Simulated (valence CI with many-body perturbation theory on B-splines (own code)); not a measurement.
# E1 line list for Ra23+

Computed by configuration interaction combined with many-body perturbation theory (CI+MBPT): five valence electrons over a frozen Dirac-Fock core [Kr] 4d10 4f14, radial functions for each j: 9 s, 9 p, 8 d, 6 f, 3 g, 1 h, with the one-electron correlation potential Σ1, the two-electron term Σ2, the three-electron term Σ3, Breit, model QED; selected CI, second order for the rest (own B-spline code, finite nucleus).

No measured spectrum was set against this ion. As an estimate, levels hold to about 250 cm⁻¹ or 0.2 % of their energy and the worst to 1 %, as in measured heavy ions of charge 2 to 7; those with d or f electrons hold less well. The list stops below the first excitations out of the core.

Lines 1 to 12 of 12 in falling wavelength, among levels below 885650 cm⁻¹, chosen from the strongest by gf and those to the six lowest levels. Wavelengths and rates use the calculated energies, so an error of 2000 cm⁻¹ moves a line at 1655 Å by 3.3 % and its rate by three times that or more. Electric multipoles are in the length gauge, E1 and E2 with the static RPA response of the core. Weak lines are less certain than strong ones. Lines between different terms over intervals too small for the method are left out, as are lines whose strength nearly cancels. The highest levels of a list are the least certain.

Levels are named by their leading jj configuration (3d3/2^4 stands for four electrons in 3d with j = 3/2), which in mixed levels can hold well under half, so a name can repeat and another be missing.

```tsv
λ vac (Å)	Upper	Lower	A (s⁻¹)	S (a.u.) with core polarisation	S without
1655	(5s 5p1/2^2 5p3/2^2) J=5/2	(5s^2 5p3/2^3) J=3/2	1.68e+04	2.26e-04	2.77e-04
1402	(5s^2 5p3/2^3) J=3/2	(5s^2 5p1/2^2 5d3/2) J=3/2	1.38e+04	7.53e-05	9.10e-05
328.3	(5s^2 5p1/2^2 5d3/2) J=3/2	(5s^2 5p1/2 5p3/2^2) J=1/2	2.10e+06	1.46e-04	1.61e-04
298.2	(5s^2 5p1/2^2 5d3/2) J=3/2	(5s^2 5p1/2 5p3/2^2) J=5/2	1.24e+08	6.50e-03	7.95e-03
278.1	(5s^2 5p1/2^2 5d3/2) J=3/2	(5s^2 5p1/2 5p3/2^2) J=3/2	1.27e+07	5.41e-04	6.80e-04
243.5	(5s^2 5p1/2^2 5d5/2) J=5/2	(5s^2 5p1/2 5p3/2^2) J=5/2	1.54e+09	6.59e-02	8.07e-02
229.9	(5s^2 5p1/2^2 5d5/2) J=5/2	(5s^2 5p1/2 5p3/2^2) J=3/2	2.24e+09	8.05e-02	9.86e-02
214.1	(5s 5p1/2^2 5p3/2^2) J=5/2	(5s^2 5p1/2 5p3/2^2) J=5/2	2.97e+09	8.64e-02	1.05e-01
203.5	(5s 5p1/2^2 5p3/2^2) J=5/2	(5s^2 5p1/2 5p3/2^2) J=3/2	4.62e+09	1.15e-01	1.41e-01
136.8	(5s^2 5p1/2^2 5d3/2) J=3/2	(5s^2 5p1/2^2 5p3/2) J=3/2	7.91e+09	4.00e-02	4.57e-02
124.1	(5s^2 5p1/2^2 5d5/2) J=5/2	(5s^2 5p1/2^2 5p3/2) J=3/2	2.50e+10	1.41e-01	1.59e-01
115.9	(5s 5p1/2^2 5p3/2^2) J=5/2	(5s^2 5p1/2^2 5p3/2) J=3/2	1.82e+11	8.41e-01	9.83e-01
```

Run time: the calculation behind this took 1.9 min of wall time on one thread of Arm Neoverse V2. The host was shared with other jobs.
